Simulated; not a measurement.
Ba+, configuration [Kr] 4d10 5s2 5p4 6s1 6p2 (not the ground configuration).

All-electron calculation, scalar-relativistic Kohn-Sham, exchange-only B88, spin-polarised, spherical densities, finite nucleus; open shells are filled with parallel spins first (spin-orbit coupling, left out, can overturn this in heavy ions); Fermi nuclear charge, rms radius 4.8378 fm. Program: a radial shooting solver on a logarithmic mesh with Libxc functionals.

Energy parts (Ry):
| part | energy |
|---|---|
| total | -16262.8585 |
| kinetic | 17172.6755 |
| electron-nucleus | -39292.0841 |
| Hartree | 6246.1998 |
| exchange | -389.6497 |

Orbitals (lengths in bohr, moments of r in powers of bohr; <r^-3> diverges for s and p1/2; r(90%) holds 90 % of the orbital's charge):
orbital  occ.  eigenvalue (Ry)  <r^-3>  r(90%)      <r^4>
1s up       1        -2739.949       -  0.0461  2.074e-06
1s down     1        -2739.938       -  0.0461  2.074e-06
2s up       1        -434.1265       -   0.170  0.0003466
2s down     1        -434.1207       -   0.170  0.0003466
2p up       3        -389.4677    7028   0.157  0.0002523
2p down     3        -389.4583    7028   0.157  0.0002523
3s up       1        -92.58555       -   0.429    0.01439
3s down     1        -92.57541       -   0.429    0.01438
3p up       3        -78.26710    1382   0.435    0.01505
3p down     3        -78.25570    1382   0.435    0.01504
3d up       5        -57.45525   190.0   0.417    0.01272
3d down     5        -57.44440   190.0   0.417    0.01272
4s up       1        -19.12776       -   0.969     0.3828
4s down     1        -19.10405       -   0.968     0.3816
4p up       3        -14.50672   289.5    1.04     0.5089
4p down     3        -14.48143   289.7    1.04     0.5054
4d up       5         -7.79732   31.98    1.21     0.9059
4d down     5         -7.76196   32.14    1.20     0.8858
5s up       1         -3.59730       -    2.27      11.64
5s down     1         -3.42178       -    2.26      11.43
5p up       3         -2.42744   44.73    2.63      20.64
5p down     1         -2.24081   45.43    2.61      20.10
5d up       0         -0.95765   3.118    3.86      93.42
5d down     0         -0.75142   3.246    3.74      85.12
6s up       1         -0.82847       -    5.31      347.7
6p up       2         -0.56516   7.245    6.30      686.9
7s up       0         -0.25014       -    11.2       6780

The highest occupied level is 6p up at -7.689 eV. The configuration is held as typed, so some empty levels lie below it. Summed over all electrons, <r^2> = 93.73 bohr^2, which gives a Langevin (diamagnetic) susceptibility term of -74.2 x 10^-6 cm^3/mol.

The run behind this took 0.27 s on one thread (processor not recorded).
